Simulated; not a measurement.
**Nudged elastic band run: CH$_{3}$FN$_{2}$Si**

input.yaml

```yaml
crystal:
  periodic: [false, false, false]
  atoms:
    - { symbol: "N", position_ang: [-1.452158, -0.287594, -0.24747] }
    - { symbol: Si, position_ang: [0.222088, -0.485869, -0.02544] }
    - { symbol: "N", position_ang: [1.429969, 0.599725, -0.809871] }
    - { symbol: C, position_ang: [1.358761, 0.800057, 0.447721] }
    - { symbol: F, position_ang: [2.025766, 1.710689, 1.150316] }
    - { symbol: H, position_ang: [-1.91166, 0.610261, -0.352301] }
    - { symbol: H, position_ang: [-2.08289, -1.075866, -0.338889] }
    - { symbol: H, position_ang: [0.502123, -1.928503, 0.120133] }
magnetization:
  spin_polarized: true
basis:
  gaussian: { orbitals: def2-SVP }
hamiltonian:
  xc: b3lyp
neb:
  order_check: false
  images: 7
  f_tol: 0.05
  max_iterations: 60
  final_atoms:
    - { symbol: "N", position_ang: [-1.95151625, -0.76460698, 0.41731956] }
    - { symbol: Si, position_ang: [-0.44204958, -0.81205968, -0.11756218] }
    - { symbol: "N", position_ang: [1.79635106, 0.75430298, -0.38412489] }
    - { symbol: C, position_ang: [0.61290421, 0.74583555, 0.04241992] }
    - { symbol: F, position_ang: [0.02961071, 1.81309006, 0.62344855] }
    - { symbol: H, position_ang: [2.25669996, 1.66334047, -0.23740492] }
    - { symbol: H, position_ang: [-2.57253945, -1.57087864, 0.3574692] }
    - { symbol: H, position_ang: [0.36253835, -1.88612375, -0.75736625] }
  initial_path:
    images:
      - { positions_ang: [[-1.452158, -0.287594, -0.24747], [0.222088, -0.485869, -0.02544], [1.429969, 0.599725, -0.809871], [1.358761, 0.800057, 0.447721], [2.025766, 1.710689, 1.150316], [-1.91166, 0.610261, -0.352301], [-2.08289, -1.075866, -0.338889], [0.502123, -1.928503, 0.120133]] }
      - { positions_ang: [[-1.49025975, -0.32558435, -0.15295266], [0.16231012, -0.49948506, 0.12667197], [1.19214521, 0.63467686, -0.79404743], [1.30790752, 0.7932682, 0.43222784], [2.02402041, 1.66824921, 1.07243665], [-1.62366668, 0.55589405, -0.37644178], [-1.97526093, -0.98168322, -0.46509969], [0.4948031, -1.90243569, 0.10140409]] }
      - { positions_ang: [[-1.52836149, -0.36357469, -0.05843532], [0.10253225, -0.51310111, 0.27878394], [0.95432141, 0.66962871, -0.77822386], [1.25705405, 0.78647939, 0.41673468], [2.02227481, 1.62580943, 0.99455729], [-1.33567337, 0.5015271, -0.40058255], [-1.86763186, -0.88750044, -0.59131038], [0.4874832, -1.87636839, 0.08267519]] }
      - { positions_ang: [[-1.56646324, -0.40156504, 0.03608203], [0.04275437, -0.52671717, 0.43089592], [0.71649762, 0.70458057, -0.76240028], [1.20620057, 0.77969059, 0.40124152], [2.02052922, 1.58336964, 0.91667794], [-1.04768005, 0.44716015, -0.42472333], [-1.76000278, -0.79331766, -0.71752107], [0.4801633, -1.85030108, 0.06394628]] }
      - { positions_ang: [[-1.60456499, -0.43955538, 0.13059937], [-0.0170235, -0.54033323, 0.58300789], [0.47867382, 0.73953243, -0.74657671], [1.15534709, 0.77290178, 0.38574836], [2.01878362, 1.54092986, 0.83879858], [-0.75968673, 0.3927932, -0.44886411], [-1.65237371, -0.69913489, -0.84373176], [0.4728434, -1.82423377, 0.04521738]] }
      - { positions_ang: [[-1.6913028, -0.52081828, 0.20227942], [-0.12328002, -0.60826484, 0.40786537], [0.80809313, 0.74322507, -0.65596376], [1.01973637, 0.76613523, 0.29991625], [1.52149039, 1.60896991, 0.78496108], [-0.00559006, 0.71043002, -0.39599931], [-1.88241515, -0.91707083, -0.54343152], [0.44526714, -1.83970627, -0.15542853]] }
      - { positions_ang: [[-1.77804062, -0.60208118, 0.27395947], [-0.22953654, -0.67619646, 0.23272285], [1.13751244, 0.7469177, -0.5653508], [0.88412565, 0.75936867, 0.21408414], [1.02419717, 1.67700996, 0.73112357], [0.74850661, 1.02806684, -0.34313452], [-2.11245658, -1.13500677, -0.24313128], [0.41769087, -1.85517876, -0.35607443]] }
      - { positions_ang: [[-1.86477843, -0.68334408, 0.34563952], [-0.33579306, -0.74412807, 0.05758033], [1.46693175, 0.75061034, -0.47473784], [0.74851493, 0.75260211, 0.12825203], [0.52690394, 1.74505001, 0.67728606], [1.50260329, 1.34570366, -0.29026972], [-2.34249801, -1.3529427, 0.05716896], [0.39011461, -1.87065126, -0.55672034]] }
      - { positions_ang: [[-1.95151625, -0.76460698, 0.41731956], [-0.44204958, -0.81205968, -0.11756218], [1.79635106, 0.75430298, -0.38412489], [0.61290421, 0.74583555, 0.04241992], [0.02961071, 1.81309006, 0.62344855], [2.25669996, 1.66334047, -0.23740492], [-2.57253945, -1.57087864, 0.3574692], [0.36253835, -1.88612375, -0.75736625]] }
```

Command:

```bash
$ dft run input.yaml --threads 2 --pin off --max-ram 3072MiB --backend cpu --events-out ev --progress --plain --runs-dir out
```

Output, in part (warnings, iteration lines, the closing report on the highest movable image, with atoms numbered from 0):

```
NEB end point (image 0): max|allowed force component| = 2.006e-2 eV/Å (the criterion of neb.relax_end_points is 1.000e-2)
NEB end point (image 8): max|allowed force component| = 1.752e-2 eV/Å (the criterion of neb.relax_end_points is 1.000e-2)
NEB iter   1: max|band force component| = 1.917e2 eV/Å  barrier→ = 62.3512 eV  barrier← = 61.6152 eV  Δτ_max = 0.2000 Å  (288 SCF iters)
NEB iter   2: max|band force component| = 1.428e2 eV/Å  barrier→ = 45.0838 eV  barrier← = 44.3478 eV  Δτ_max = 0.1971 Å  (252 SCF iters)
NEB iter   3: max|band force component| = 3.907e1 eV/Å  barrier→ = 16.6765 eV  barrier← = 15.9405 eV  Δτ_max = 0.1978 Å  (251 SCF iters)
NEB iter   4: max|band force component| = 2.099e1 eV/Å  barrier→ = 8.9417 eV  barrier← = 8.2057 eV  Δτ_max = 0.1971 Å  (254 SCF iters)
NEB iter   5: max|band force component| = 9.815e0 eV/Å  barrier→ = 4.8859 eV  barrier← = 4.1499 eV  Δτ_max = 0.1978 Å  (254 SCF iters)
NEB iter   6: max|band force component| = 4.430e0 eV/Å  barrier→ = 3.4123 eV  barrier← = 2.6763 eV  Δτ_max = 0.1982 Å  (261 SCF iters)
NEB iter   7: max|band force component| = 3.826e0 eV/Å  barrier→ = 3.1761 eV  barrier← = 2.4401 eV  Δτ_max = 0.2000 Å  (264 SCF iters)
NEB iter   8: max|band force component| = 4.132e0 eV/Å  barrier→ = 2.7047 eV  barrier← = 1.9687 eV  Δτ_max = 0.1008 Å  (265 SCF iters)
NEB iter   9: max|band force component| = 3.576e0 eV/Å  barrier→ = 2.3639 eV  barrier← = 1.6279 eV  Δτ_max = 0.1014 Å  (239 SCF iters)
NEB iter  10: max|band force component| = 1.817e0 eV/Å  barrier→ = 2.0103 eV  barrier← = 1.2743 eV  Δτ_max = 0.1012 Å  (248 SCF iters)
NEB iter  11: max|band force component| = 1.008e0 eV/Å  barrier→ = 2.0828 eV  barrier← = 1.3468 eV  Δτ_max = 0.2000 Å  (245 SCF iters)
NEB iter  12: max|band force component| = 9.980e-1 eV/Å  barrier→ = 2.1819 eV  barrier← = 1.4458 eV  Δτ_max = 0.1968 Å  (262 SCF iters)
NEB iter  13: max|band force component| = 9.220e-1 eV/Å  barrier→ = 1.9651 eV  barrier← = 1.2291 eV  Δτ_max = 0.0996 Å  (282 SCF iters)
NEB iter  14: max|band force component| = 9.857e-1 eV/Å  barrier→ = 1.9240 eV  barrier← = 1.1880 eV  Δτ_max = 0.1001 Å  (246 SCF iters)
NEB iter  15: max|band force component| = 9.037e-1 eV/Å  barrier→ = 1.8852 eV  barrier← = 1.1491 eV  Δτ_max = 0.1993 Å  (259 SCF iters)
NEB iter  16: max|band force component| = 9.261e-1 eV/Å  barrier→ = 1.8305 eV  barrier← = 1.0945 eV  Δτ_max = 0.0998 Å  (249 SCF iters)
NEB iter  17: max|band force component| = 5.612e-1 eV/Å  barrier→ = 1.7646 eV  barrier← = 1.0286 eV  Δτ_max = 0.1946 Å  (245 SCF iters)
NEB iter  18: max|band force component| = 1.080e0 eV/Å  barrier→ = 1.6464 eV  barrier← = 0.9103 eV  Δτ_max = 0.0991 Å  (245 SCF iters)
NEB iter  19: max|band force component| = 5.041e-1 eV/Å  barrier→ = 1.5858 eV  barrier← = 0.8498 eV  Δτ_max = 0.1013 Å  (249 SCF iters)
NEB iter  20: max|band force component| = 8.918e-1 eV/Å  barrier→ = 1.5795 eV  barrier← = 0.8435 eV  Δτ_max = 0.0503 Å  (246 SCF iters)
NEB iter  21: max|band force component| = 4.355e-1 eV/Å  barrier→ = 1.5620 eV  barrier← = 0.8260 eV  CI = image 2  Δτ_max = 0.0605 Å  (251 SCF iters)
NEB iter  22: max|band force component| = 8.590e-1 eV/Å  barrier→ = 1.6193 eV  barrier← = 0.8833 eV  CI = image 2  Δτ_max = 0.0303 Å  (248 SCF iters)
NEB iter  23: max|band force component| = 8.416e-1 eV/Å  barrier→ = 1.6277 eV  barrier← = 0.8916 eV  CI = image 2  Δτ_max = 0.0604 Å  (230 SCF iters)
NEB iter  24: max|band force component| = 8.392e-1 eV/Å  barrier→ = 1.6551 eV  barrier← = 0.9190 eV  CI = image 2  Δτ_max = 0.1214 Å  (223 SCF iters)
NEB iter  25: max|band force component| = 8.615e-1 eV/Å  barrier→ = 1.7370 eV  barrier← = 1.0010 eV  CI = image 2  Δτ_max = 0.1825 Å  (239 SCF iters)
NEB iter  26: max|band force component| = 1.425e0 eV/Å  barrier→ = 2.0141 eV  barrier← = 1.2780 eV  CI = image 2  Δτ_max = 0.0894 Å  (238 SCF iters)
NEB iter  27: max|band force component| = 1.089e0 eV/Å  barrier→ = 2.1148 eV  barrier← = 1.3788 eV  CI = image 2  Δτ_max = 0.0890 Å  (214 SCF iters)
NEB iter  28: max|band force component| = 1.489e0 eV/Å  barrier→ = 2.2953 eV  barrier← = 1.5593 eV  CI = image 2  Δτ_max = 0.0907 Å  (219 SCF iters)
NEB iter  29: max|band force component| = 1.692e0 eV/Å  barrier→ = 2.1918 eV  barrier← = 1.4558 eV  CI = image 2  Δτ_max = 0.0879 Å  (221 SCF iters)
NEB iter  30: max|band force component| = 1.437e0 eV/Å  barrier→ = 2.0207 eV  barrier← = 1.2847 eV  CI = image 2  Δτ_max = 0.0848 Å  (239 SCF iters)
NEB iter  31: max|band force component| = 1.637e0 eV/Å  barrier→ = 1.9153 eV  barrier← = 1.1793 eV  CI = image 2  Δτ_max = 0.0422 Å  (243 SCF iters)
NEB iter  32: max|band force component| = 1.125e0 eV/Å  barrier→ = 1.9118 eV  barrier← = 1.1758 eV  CI = image 2  Δτ_max = 0.0640 Å  (216 SCF iters)
NEB iter  33: max|band force component| = 4.694e-1 eV/Å  barrier→ = 1.9049 eV  barrier← = 1.1689 eV  CI = image 2  Δτ_max = 0.0443 Å  (213 SCF iters)
NEB iter  34: max|band force component| = 2.624e-1 eV/Å  barrier→ = 1.8868 eV  barrier← = 1.1507 eV  CI = image 2  Δτ_max = 0.0448 Å  (221 SCF iters)
NEB iter  35: max|band force component| = 2.923e-1 eV/Å  barrier→ = 1.8929 eV  barrier← = 1.1569 eV  CI = image 2  Δτ_max = 0.0162 Å  (223 SCF iters)
NEB iter  36: max|band force component| = 2.045e-1 eV/Å  barrier→ = 1.8886 eV  barrier← = 1.1526 eV  CI = image 2  Δτ_max = 0.0099 Å  (202 SCF iters)
NEB iter  37: max|band force component| = 4.478e-2 eV/Å  barrier→ = 1.8882 eV  barrier← = 1.1522 eV  CI = image 2  Δτ_max = 0.0000 Å  (434 SCF iters)
Total energy: -14650.32449103 eV, -538.3894946988 hartree
Atom 0 at    -1.200577    -0.445276    -0.394933 Å, force     0.005693     0.016179    -0.008147 eV/Å
Atom 1 at     0.209196    -0.836068     0.336944 Å, force    -0.000050    -0.007318    -0.001396 eV/Å
Atom 2 at     0.242082     1.651250    -0.417169 Å, force     0.020537    -0.016501     0.011232 eV/Å
Atom 3 at     1.019579     0.892995     0.152934 Å, force    -0.014214     0.017011    -0.030299 eV/Å
Atom 4 at     2.273373     1.098843     0.623280 Å, force     0.026265     0.007757     0.021662 eV/Å
Atom 5 at    -0.834229     0.725581    -0.598840 Å, force    -0.032945    -0.033711     0.009415 eV/Å
Atom 6 at    -2.060311    -0.932124    -0.619086 Å, force    -0.002136     0.005134    -0.000035 eV/Å
Atom 7 at     0.442886    -2.212302     0.861068 Å, force    -0.003150     0.011449    -0.002432 eV/Å
Dipole moment:    -0.336836    -0.998475     0.163362 e Å
```

It converged. The profile has 2 maxima (images 2, 5) with wells between them (image 3): this band takes more than one step, which may be the mechanism or a detour left from its start path. The order of the stationary point at the top wasn't checked. The orbitals stay closed-shell, which can raise the energy where a bond breaks towards radicals; this wasn't checked here.

Final band (atoms are numbered from 1 in the order of the input):

```csv
image,path coordinate (Å),energy (kcal/mol),N1–H6 (Å),Si2–N3 (Å),N3–H6 (Å)
0,0.00,0.0,1.01,1.80,3.37
1,1.30,27.1,1.02,1.93,2.19
2,2.59,43.5,1.24,2.60,1.43
3,3.83,17.4,2.47,2.78,1.03
4,5.07,19.1,3.16,2.88,1.02
5,6.31,22.5,3.78,2.91,1.02
6,7.54,21.1,4.49,2.67,1.02
7,8.78,18.5,4.77,2.73,1.03
8,10.02,17.0,4.90,2.74,1.03
```

Run time: 12 min on 2 threads of Arm Neoverse V1, on a shared host, peak memory 0.25 GiB.
